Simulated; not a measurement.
Results at the PBE0-D4/def2-TZVP geometry: vertical ionisation energy (CCSD(T)/def2-TZVPP) 10.46 eV; size of the dipole moment (PBE/def2-TZVPP) 3.70 D; size of the dipole moment (ωB97M-V/def2-TZVPP) 3.69 D.

Each molecule was computed in one conformer, which needn't be the lowest.

Which molecule gave them?
A. `C[O][Ga]([CH3])[SH]`
B. `[NH2][GaH2]`
C. `C#[C][GaH2]`
D. `C[Si](C)(C)[CH2][Ga]([F])[Cl]`

D. The others give `C#[C][GaH2]`: 10.51, 0.25, 0.17; `C[O][Ga]([CH3])[SH]`: 9.62, 2.08, 2.19; `[NH2][GaH2]`: 9.78, 1.14, 0.93.

Wall times of runs on species here: PBE0-D4/def2-TZVP vibrational analysis (3 runs), 11 s to 3.4 min each. They ran on 2 to 4 threads of AMD EPYC 9R45 or Arm Neoverse V2 (where recorded), plus one NVIDIA H100 GPU for one of the runs. Some shared hosts and GPUs; development build.
